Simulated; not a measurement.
Pu+, configuration [Rn] 5f5.5 7s1 7p0.5 (fractional occupations, a model configuration). Method: scalar-relativistic Kohn-Sham, PBE, spin-polarised, spherical densities, finite nucleus; open shells are filled with parallel spins first (spin-orbit coupling, left out, can overturn this in heavy ions); Fermi nuclear charge, rms radius 5.8948 fm; computed with a radial shooting solver on a logarithmic mesh with Libxc functionals. Some entries of the table are withheld. Estimate them.

orbital  occ.  eigenvalue (eV)  <r^2> (bohr^2)  <r> (bohr)
1s up       1        -122183.5       0.0002464     0.01323
1s down     1        -122183.5       0.0002464     0.01323
2s up       1        -23043.38        0.003670     0.05549
2s down     1        -23043.37        0.003670     0.05549
2p up       3        -19014.49        0.003316     0.05199
2p down     3        -19014.47        0.003316     0.05199
3s up       1        -5864.940         0.02350      0.1432
3s down     1        -5864.392         0.02350      0.1432
3p up       3        -4751.727         0.02540      0.1479
3p down     3        -4751.153         0.02540      0.1479
3d up       5        -3814.019         0.02119      0.1347
3d down     5        -3813.573         0.02118      0.1347
4s up       1        -1518.882          0.1079      0.3094
4s down     1        -1518.522          0.1080      0.3094
4p up       3        -1155.291          0.1266      0.3340
4p down     3        -1154.993          0.1266      0.3340
4d up       5        -799.2291          0.1378      0.3462
4d down     5        -798.9001          0.1378      0.3462
4f up       7        -425.9595          0.1354      0.3405
4f down     7        -425.4320          0.1353      0.3404
5s up       1        -346.6929          0.4579      0.6402
5s down     1        -344.9086          0.4559      0.6388
5p up       3        -233.3144          0.5844      0.7218
5p down     3        -230.9389          0.5810      0.7196
5d up       5        -116.5017          0.8087      0.8440
5d down     5        -113.5247          0.8036      0.8411
6s up       1         -59.0668           2.211       1.407
6s down     1         -55.9274           2.245       1.417
6p up       3              (1)           3.420       1.743
6p down     3              (2)           3.510       1.766
5f up     5.5         -12.1233           2.236       1.344
7s up       1         -10.4979           14.53         (3)
5f down     0          -9.0088           2.420       1.387
7s down     0          -8.9268           14.51         (4)
7p up     0.5          -6.1607           25.87       4.807

Answer. 
(1) 6p up eigenvalue (eV): -31.9436
(2) 6p down eigenvalue (eV): -29.4367
(3) 7s up <r> (bohr): 3.606
(4) 7s down <r> (bohr): 3.605

The run behind this took 0.35 s of wall time on one thread (processor not recorded).
